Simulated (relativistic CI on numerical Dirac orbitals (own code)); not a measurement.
Calculated at this level of theory: Dirac-Coulomb-Breit CI, orbitals from a KLI potential per configuration, QED by a radiative potential, unscaled Slater integrals (own radial code, finite nucleus).

CI space (outside the closed core 1s2): 2s²2p⁶, 2s²2p⁵3s, 2s²2p⁵3p, 2s²2p⁵3d, 2s2p⁶3s, 2s2p⁶3p, 2s²2p⁵4s, 2s2p⁶3d, 2s²2p⁵4p, 2s²2p⁵4d, 2s²2p⁵4f, 2s²2p⁴3s², 2s²2p⁴3s3p, 2s²2p⁵5s, 2s²2p⁴3s3d, 2s²2p⁵5p, 2s²2p⁴3p², 2s²2p⁵5d, 2s²2p⁵5f, 2s²2p⁵5g, 2s²2p⁴3p3d, 2s2p⁶4s, 2s2p⁵3s², 2s²2p⁴3d², 2s2p⁶4p, 2s2p⁶4d, 2s2p⁵3s3p, 2s2p⁶4f, 2s2p⁵3s3d, 2s2p⁵3p², 2s2p⁵3p3d, 2s2p⁶5s, 2s2p⁶5p, 2s2p⁶5d, 2s2p⁶5f, 2s2p⁶5g. Levels of other configurations are missing.

At this charge energies of transitions that change n are usually good to better than 1 %, and those within a shell (Δn = 0) to a few per cent.

Outline of the computed level scheme of Lr XCIV. Lowest level of each configuration: 2s²2p⁶ ¹S0 at 0.0 eV; 2s²2p⁵3s ³P°2 at 15845.4 eV; 2s²2p⁵3p ³D2 at 16104.2 eV; 2s²2p⁵3d ³P°0 at 18309.4 eV; 2s²2p⁵4s ³P°2 at 23499.2 eV; 2s²2p⁵4p ³P1 at 23601.4 eV; 2s2p⁶3s ³S1 at 23638.0 eV; 2s2p⁶3p ³P°1 at 23895.6 eV; 2s²2p⁵4d ³P°0 at 24499.2 eV.

Some strong electric-dipole decays among the lowest 41 levels: 2s²2p⁵3d ¹P°1 → 2s²2p⁶ ¹S0 (1.1e+16 s⁻¹); 2s²2p⁵4d ¹P°1 → 2s²2p⁶ ¹S0 (3.5e+15 s⁻¹); 2s2p⁶3p ³P°1 → 2s²2p⁶ ¹S0 (2.2e+15 s⁻¹); 2s²2p⁵3s ¹P°1 → 2s²2p⁶ ¹S0 (8.8e+14 s⁻¹); 2s²2p⁵3d ³P°1 → 2s²2p⁶ ¹S0 (8.0e+14 s⁻¹); 2s2p⁶3p ³P°0 → 2s²2p⁵3p ³P1 (7.0e+14 s⁻¹); 2s2p⁶3s ¹S0 → 2s²2p⁵3s ¹P°1 (6.6e+14 s⁻¹); 2s2p⁶3p ³P°1 → 2s²2p⁵3p ³D2 (5.7e+14 s⁻¹).

LS names give the leading component of a level, which can be under half, so a name can repeat, a term be missing and a line seem to break the LS rules.

The run behind this took 2.4 s (wall time) on one thread (processor not recorded).
